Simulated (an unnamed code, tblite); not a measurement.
Isomers of Si₄C₆ (singlet), found by a short tight-binding search and relaxed with PBE-D4/def2-SVP in the unnamed code.

The xTB rows come from tblite. LC-ωPBE has ω = 0.4 bohr⁻¹. Correlated methods freeze 26 core orbitals.

Run but left out: HF/def2-SVP (A: restricted singlet, unstable towards broken spin symmetry).

A: The restricted singlet is unstable towards broken spin symmetry in Hartree–Fock (as tested in another run); at r2SCAN-D4/def2-TZVP, PBE0-D4/def2-TZVP, CAM-B3LYP-D4/def2-TZVP, LC-ωPBE/def2-TZVP this wasn't settled. At CCSD(T)/def2-SVP T1 of the charge 0 singlet is large (up to 0.031), so the single-reference result is doubtful. At CCSD(T)/def2-SVP the restricted singlet (for correlated methods, its reference) is unstable: a solution with broken spin symmetry lies lower. B: The restricted singlet is unstable towards broken spin symmetry in Hartree–Fock (as tested in another run); at PBE-D4/def2-TZVP, r2SCAN-D4/def2-TZVP, PBE0-D4/def2-TZVP, CAM-B3LYP-D4/def2-TZVP and others this wasn't settled. At CCSD(T)/def2-SVP T1 of the charge 0 singlet is large (up to 0.040), so the single-reference result is doubtful. At CCSD(T)/def2-SVP the restricted singlet (for correlated methods, its reference) is unstable: a solution with broken spin symmetry lies lower. C: The restricted singlet is unstable towards broken spin symmetry in Hartree–Fock (as tested in another run); at PBE-D4/def2-TZVP, r2SCAN-D4/def2-TZVP, PBE0-D4/def2-TZVP, CAM-B3LYP-D4/def2-TZVP and others this wasn't settled. At CCSD(T)/def2-SVP T1 of the charge 0 singlet is large (up to 0.025), so the single-reference result is doubtful. At CCSD(T)/def2-SVP the restricted singlet (for correlated methods, its reference) is unstable: a solution with broken spin symmetry lies lower.

Other spin states weren't relaxed.

A:

| atom | x (Å) | y (Å) | z (Å) |
| --- | --- | --- | --- |
| Si1 | -0.7557 | -2.4527 | 1.9549 |
| Si2 | 0.7829 | -1.9572 | -2.4549 |
| Si3 | 0.6392 | 0.2652 | -1.7699 |
| Si4 | 0.1686 | 3.4573 | -0.1428 |
| C5 | 0.3269 | 1.7736 | -0.7410 |
| C6 | -0.4621 | 0.6721 | 1.3467 |
| C7 | -0.2140 | -1.5779 | 0.4664 |
| C8 | -0.5673 | -0.6332 | 1.5423 |
| C9 | 0.2520 | -1.2875 | -0.8388 |
| C10 | -0.1704 | 1.7402 | 0.6371 |

B:

| atom | x (Å) | y (Å) | z (Å) |
| --- | --- | --- | --- |
| Si1 | 2.360 | 1.350 | -0.047 |
| Si2 | 2.378 | -0.635 | 1.328 |
| Si3 | -2.384 | 0.848 | 0.650 |
| Si4 | 0.353 | 1.756 | -1.373 |
| C5 | -0.560 | 1.163 | 0.183 |
| C6 | 0.634 | 0.432 | 0.241 |
| C7 | -1.340 | -1.471 | -0.443 |
| C8 | -0.084 | -1.813 | -0.255 |
| C9 | 0.901 | -1.073 | 0.273 |
| C10 | -2.257 | -0.557 | -0.555 |

C:

```xyz
10

Si    1.7748    0.7467   -1.6903
Si    0.4312    2.2060    0.6071
Si   -1.8106    0.9982    1.0968
Si   -1.7197   -1.6906    0.8908
C     0.0496   -1.3666    1.2714
C     1.1040   -1.1803    0.4778
C     0.1242    1.4679   -1.0654
C     1.1074   -0.9104   -0.8704
C    -0.7352    0.5790   -0.3547
C    -0.3256   -0.8498   -0.3632
```

Q: Estimate which lies lowest at each level, and how far above it the others are (kcal/mol).

A: 
| level | A | B | C |
| --- | --- | --- | --- |
| GFN1-xTB | 0.0 | 35.8 | 54.5 |
| GFN2-xTB | 0.0 | 2.8 | 30.7 |
| PBE-D4/def2-TZVP | 0.0 | 27.4 | 52.1 |
| r2SCAN-D4/def2-TZVP | 0.0 | 32.9 | 58.4 |
| PBE0-D4/def2-TZVP | 0.0 | 33.7 | 52.8 |
| CAM-B3LYP-D4/def2-TZVP | 0.0 | 40.7 | 63.9 |
| LC-ωPBE/def2-TZVP | 0.0 | 45.7 | 56.5 |
| MP2/def2-SVP | 0.0 | 25.4 | 34.2 |
| CCSD/def2-SVP | 0.0 | 37.8 | 55.1 |
| CCSD(T)/def2-SVP | 0.0 | 29.4 | 48.5 |
Point groups (tolerance 0.1 Å): A Cs, B not assigned, C not assigned. Lower isomers may exist.

Wall time of the runs with 10 atoms in the input: PBE-D4/def2-TZVP single point in the unnamed code (3 runs), 4.8 to 6.5 s each on 4 threads; LC-wPBE/def2-TZVP single point in the unnamed code (3 runs), 7 to 8 s each on 4 threads; r2SCAN-D4/def2-TZVP single point in the unnamed code (3 runs), 10 to 17 s each on 4 threads; PBE0-D4/def2-TZVP single point in the unnamed code (3 runs), 9.5 to 15 s each on 4 threads; CAM-B3LYP-D4/def2-TZVP single point in the unnamed code (3 runs), 13 to 14 s each on 4 threads; CCSD(T)/def2-SVP single point in the unnamed code (3 runs), 26 to 46 s each on 4 threads. They ran on Arm Neoverse V2. The hosts were shared, and the unnamed code was a development build.
